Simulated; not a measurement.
Z-matrix (Å, degrees):
```
Si
Si 1 2.3465
Si 1 2.3487 2 109.17
Si 1 2.3487 2 109.17 3 -119.73
Si 1 2.3492 2 109.72 3 120.13
Si 4 2.3540 1 109.24 2 179.68
H 6 1.5122 4 108.44 1 179.94
Si 3 2.3540 1 109.23 2 -179.68
H 8 1.5122 3 108.44 1 -179.93
Si 4 2.3540 1 109.36 2 59.63
H 10 1.5123 4 108.23 1 179.88
Si 3 2.3541 1 109.36 2 -59.62
H 12 1.5123 3 108.22 1 -179.89
Si 5 2.3542 1 109.23 2 179.99
H 14 1.5122 5 108.45 1 -179.99
Si 3 2.3543 1 109.32 2 60.28
H 16 1.5122 3 108.33 1 179.96
Si 5 2.3543 1 109.29 2 59.96
H 18 1.5122 5 108.34 1 179.97
Si 4 2.3544 1 109.31 2 -60.28
H 20 1.5122 4 108.33 1 -179.96
Si 5 2.3544 1 109.29 2 -59.97
H 22 1.5122 5 108.34 1 -179.97
Si 2 2.3546 1 109.33 3 -179.72
H 24 1.5132 2 108.46 1 179.65
Si 2 2.3547 1 109.33 3 -60.54
H 26 1.5132 2 108.46 1 -179.66
Si 2 2.3552 1 110.89 3 59.87
C 28 1.9059 2 108.92 1 179.99
H 29 1.1086 28 110.51 2 179.93
H 29 1.1089 30 108.64 28 121.10
H 29 1.1089 30 108.64 31 117.81
Si 10 2.3553 11 109.88 4 -119.64
H 33 1.5137 10 108.99 11 -61.46
Si 12 2.3553 13 109.88 3 119.65
H 35 1.5137 12 108.99 13 61.46
Si 26 2.3558 27 109.41 31 -159.85
H 37 1.5124 26 109.16 27 -62.05
Si 24 2.3558 25 109.42 32 159.93
H 39 1.5124 24 109.17 25 62.06
Si 10 2.3560 11 109.54 4 119.47
H 41 1.5124 10 109.09 11 62.06
Si 24 2.3560 25 109.42 32 -79.49
H 43 1.5124 24 109.27 25 -62.01
Si 26 2.3560 27 109.41 31 79.58
H 45 1.5124 26 109.27 27 62.00
Si 37 2.3562 38 110.24 22 120.73
H 47 1.5095 37 109.95 38 -59.62
H 47 1.5096 48 108.28 39 120.05
Si 43 2.3562 44 110.35 20 120.79
H 50 1.5093 43 110.00 44 -59.04
H 50 1.5106 51 108.03 43 -119.62
Si 45 2.3562 46 110.35 16 -120.84
H 53 1.5093 45 110.03 46 59.00
H 53 1.5106 54 108.03 45 119.61
Si 41 2.3563 42 110.18 10 120.79
H 56 1.5095 41 109.93 42 -59.47
H 56 1.5095 57 108.29 41 -120.07
Si 18 2.3565 19 109.55 5 119.57
H 59 1.5123 18 109.08 19 61.84
Si 22 2.3565 23 109.54 5 -119.57
H 61 1.5123 22 109.08 23 -61.84
Si 14 2.3565 15 109.55 5 119.55
H 63 1.5123 14 109.07 15 61.82
Si 14 2.3566 15 109.55 5 -119.57
H 65 1.5123 14 109.07 15 -61.81
Si 63 2.3566 64 110.17 14 120.70
H 67 1.5095 63 109.88 64 -59.55
H 67 1.5095 68 108.29 61 119.99
Si 59 2.3566 60 110.20 18 120.76
H 70 1.5095 59 109.88 60 -59.44
H 70 1.5095 71 108.29 59 -119.98
Si 6 2.3566 7 109.56 4 -119.57
H 73 1.5123 6 109.07 7 -61.87
```
Charge 0, multiplicity 1.

**Question.** Predict the HOMO, LUMO and dipole moment from the program with PBE0-D3(BJ)/def2-SVP // PBE-D3(BJ)/def2-SVP.

**Answer.** 
```
Item             Result
-------------  --------
HOMO           -6.98 eV
LUMO           -1.77 eV
dipole moment    0.89 D
```
